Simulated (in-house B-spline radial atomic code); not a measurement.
# Solving the quasi-particle equation for 5f of Lr3+

Configuration [Rn] 5f14, start LDA VWN5; correlation leaves out the 14 deepest shells. Computed with an all-electron radial atomic-structure program (B-spline basis): all electrons, scalar-relativistic (spin-free one-electron X2C), finite nucleus, each spin shell either full or empty, empty states to l = 9 with an (l + 1/2)⁻⁴ tail; G0W0 by contour deformation at full frequency.

At the mean-field level ε = -37.581 eV the matrix elements are Σx = -59.435 eV, v_xc = -49.502 eV and Σc(ε) = 0.516 eV, and the slope of the correlation self-energy is dΣc/dω = -0.0756. The quasi-particle energy solves E = ε + Σx − v_xc + Σc(E).

Task: What does the linearised equation give?

Result: Z = 1/(1 − dΣc/dω) = 1/1.0756 = 0.9297. The first-order shift is Σx − v_xc + Σc(ε) = -59.435 − (-49.502) + (0.516) = -9.417 eV, so E ≈ ε + Z × shift = -37.581 + 0.9297 × (-9.417) = -46.336 eV.

Task: How does that compare with the full solution and with static screening?

Result: Solving the equation at full frequency dependence gives E = -46.247 eV, where Σc = 1.267 eV and the weight is 0.909; the linearised value is off by 89 meV. Leaving Z out would give -46.998 eV. Static COHSEX puts -4.260 eV in place of Σc and gives -51.774 eV, 5.53 eV deeper.

Run time: the run behind this took 1.6 s (wall time) on one thread of Arm Neoverse V1. The host was shared with other jobs.
